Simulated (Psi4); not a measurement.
The Psi4 input:
```
memory 2 GB

molecule mol {
0 2
C     0.119698    0.720717   -0.007638
N    -0.084842   -0.657662    0.006840
H    -0.519385   -1.000904    0.852403
H    -0.528370   -1.017213   -0.827202
H     0.466667    1.157685    0.909412
H     0.456791    1.139761   -0.936660
}

set {
  basis sto-3g
  reference uks
}

energy('tpss')
print_variables()
```

### Question
Estimate the dipole moment that TPSS/STO-3G (Psi4) returns for this input.

### Answer
1.27 D

### Question
What is the computed nuclear repulsion energy (TPSS/STO-3G)?

### Answer
37.2573 Eh

### Question
Estimate the total energy that TPSS/STO-3G returns for this input.

### Answer
-93.9971 Eh

### Question
Predict the <S^2> from TPSS/STO-3G.

### Answer
0.752

These values belong to the state on which the SCF converged, which isn't shown to be the lowest.
